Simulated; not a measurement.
The same ligand exchange along the group B, Al, In.

Gas-phase electronic energies from the program, PBE0-D4/def2-TZVP geometries. CBS: MP2 limit from def2 TZ/QZ plus the TZ coupled-cluster correction, frozen cores. This one scheme is used for every species. DFT in def2-TZVPP. Elements past krypton have def2 core potentials. For Br, In outer-core shells are correlated without core-valence functions, which leaves a few kJ/mol of doubt a bond. Scalar relativity is left out up to krypton. Each species was taken in one conformer, which may not be the lowest.

```
                                                 reaction  MP2/CBS(def2) (kJ/mol)  ωB97M-V (kJ/mol)  ωB97X-V (kJ/mol)
                         `CB(S)Br` + H₂S → `CB(S)S` + HBr                      10                 6                 5
`[CH3][Al]([SH])[Br]` + H₂S → `[CH3][Al]([SH])[SH]` + HBr                      55                53                53
`[CH3][In]([SH])[Br]` + H₂S → `[CH3][In]([SH])[SH]` + HBr                      52                52                53
```

Question: Give the CCSD(T)/CBS values in the same order. (Best estimate.)

Answer: The calculation gave: 8, 53, 52 kJ/mol.

Largest T1 diagnostic: 0.013, for `[CH3][In]([SH])[SH]`.

Wall times of runs on species here: PBE0-D4/def2-TZVP vibrational analysis (6 runs), 2.9 s to 5 min each. They ran on 2 to 4 threads of AMD EPYC 7R13 or Intel Xeon Platinum 8375C (where recorded), plus one NVIDIA H100 GPU for one of the runs. Some shared hosts and GPUs; development build.
